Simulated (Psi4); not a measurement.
ClO, charge +1, triplet, geometry from GFN2-xTB (a state made from the parent by changing its charge; the spin is typed, not shown lowest).

The Psi4 input:
```
memory 2 GB

molecule mol {
1 3
  Cl   -0.000000   -0.000000   -0.463141
  O     0.000000    0.000000    0.984174
}

set basis def2-svp
set reference uhf

energy('omp2')
print_variables()
```

What total energy does OMP2/def2-SVP (Psi4) give?

-533.9646 Eh

Estimate the nuclear repulsion energy that OMP2/def2-SVP returns for this input.

49.7253 Eh

What is the computed MP2 correlation energy (OMP2/def2-SVP)?

-0.2987 Eh

What is the computed SCF-reference <S^2> (OMP2/def2-SVP)?

2.038

Give the number of basis functions at the level OMP2/def2-SVP.

32

These values belong to the state on which the SCF converged, which isn't shown to be the lowest.
